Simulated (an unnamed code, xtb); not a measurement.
C6H7FO2: which of two isomers lies lower

Structure a is `C=C(F)/C=C/CC(=O)O`, a singlet and structure b is `O=C(O)C1=C[C@H](F)CC1`, a singlet. Both are isolated molecules in the gas phase, relaxed with PBE-D3(BJ)/def2-SVP; the shapes shown needn't be the lowest conformers.

a (Å):

```yaml
atoms:
  - { symbol: C, position_ang: [-2.2161, 1.2882, 3.3847] }
  - { symbol: C, position_ang: [-1.2103, 1.1724, 2.4913] }
  - { symbol: C, position_ang: [-1.0473, 0.1066, 1.5122] }
  - { symbol: C, position_ang: [-0.0192, 0.0372, 0.6364] }
  - { symbol: C, position_ang: [0.1683, -1.0630, -0.3595] }
  - { symbol: C, position_ang: [0.6051, -0.5616, -1.7279] }
  - { symbol: F, position_ang: [-0.2365, 2.1111, 2.4646] }
  - { symbol: O, position_ang: [1.0901, 0.5272, -1.9615] }
  - { symbol: O, position_ang: [0.4173, -1.5104, -2.6793] }
  - { symbol: H, position_ang: [-2.2499, 2.1338, 4.0847] }
  - { symbol: H, position_ang: [-3.0114, 0.5324, 3.4146] }
  - { symbol: H, position_ang: [-1.8312, -0.6694, 1.5209] }
  - { symbol: H, position_ang: [0.7410, 0.8348, 0.6330] }
  - { symbol: H, position_ang: [0.9835, -1.7502, -0.0265] }
  - { symbol: H, position_ang: [-0.7299, -1.7039, -0.4663] }
  - { symbol: H, position_ang: [0.7555, -1.1158, -3.5131] }
```

b (Å):

```xyz
16

C    -1.7408    0.2361    2.4992
C    -0.7561    0.2603    1.3932
C     0.3264   -0.5404    1.2539
C     1.0422   -0.2493   -0.0389
C     0.4598    1.1077   -0.4803
C    -0.9052    1.2193    0.2344
F     2.4263   -0.1941    0.1187
O    -2.7129    0.9720    2.5635
O    -1.4541   -0.6914    3.4503
H    -2.1662   -0.6009    4.1197
H     0.6300   -1.3365    1.9480
H     0.8412   -1.0608   -0.7809
H     1.1567    1.8784   -0.0907
H     0.4045    1.2245   -1.5791
H    -1.7433    0.8923   -0.4200
H    -1.1637    2.2437    0.5696
```

Quicker runs give these differences E(b) − E(a): GFN2-xTB −24.6 kcal/mol; HF/STO-3G −42.5 kcal/mol (at GFN2-xTB geometries); r2SCAN-D4/def2-SVP −16.2 kcal/mol (at GFN2-xTB geometries).

Estimate E(b) − E(a) at the level CCSD(T)/def2-SVP + ΔMP2/def2-TZVPP.

Calculated at CCSD(T)/def2-SVP + ΔMP2/def2-TZVPP: E(b) − E(a) = −15.9 kcal/mol, so structure b lies lower.

Level by level:

```tsv
level	geometry	E(b) − E(a) (kcal/mol)	departure from the last row (kcal/mol)	job, with rough time for the two
GFN2-xTB	GFN2-xTB	−24.6	−8.7	optimisation
HF/STO-3G	GFN2-xTB	−42.5	−26.6	single point, 0.76 s
r2SCAN-D4/def2-SVP	GFN2-xTB	−16.2	−0.3	single point, 7.5 s
PBE-D3(BJ)/def2-SVP	PBE-D3(BJ)/def2-SVP	−15.3	+0.6	optimisation, 67 s
HF/def2-SVP	PBE-D3(BJ)/def2-SVP	−14.9	+1.0	part of the CCSD(T) run
MP2/def2-SVP	PBE-D3(BJ)/def2-SVP	−18.4	−2.5	part of the CCSD(T) run
CCSD(T)/def2-SVP	PBE-D3(BJ)/def2-SVP	−16.0	−0.1	single point
CCSD(T)/def2-SVP + ΔMP2/def2-TZVPP	PBE-D3(BJ)/def2-SVP	−15.9		single point, 5.1 min
```

As drawn, b has 2 C–C in place of 1 C=C. Structure a has no ring, b a 5-membered ring.

None of the levels shown reverses the order. The largest departure from CCSD(T)/def2-SVP + ΔMP2/def2-TZVPP is that of HF/STO-3G, 26.6 kcal/mol. The last row adds to CCSD(T) the change of the MP2 difference between the two basis sets, here +0.1 kcal/mol.

With thermal terms from frequencies at re-optimised GFN2-xTB minima (ideal gas, soft modes damped towards free rotors, one conformer each, 298.15 K, 1 atm): the zero-point term adds +2.0 kcal/mol; ΔH is −14.7 and ΔG −13.0 kcal/mol.

The correlated steps freeze 9 core orbitals. Mirror images aren't counted in ΔG. Run with the unnamed code, xtb 6.7.1; the last row on 4 threads of Arm Neoverse N1 on a shared host.

Wall time of the runs with 16 atoms in the input: unnamed code (10 runs), 0.36 s to 2.2 min each. They ran on 4 threads of Arm Neoverse N1. Each time covers all that its run computed. The machines were shared with other jobs. The unnamed code was a development build.
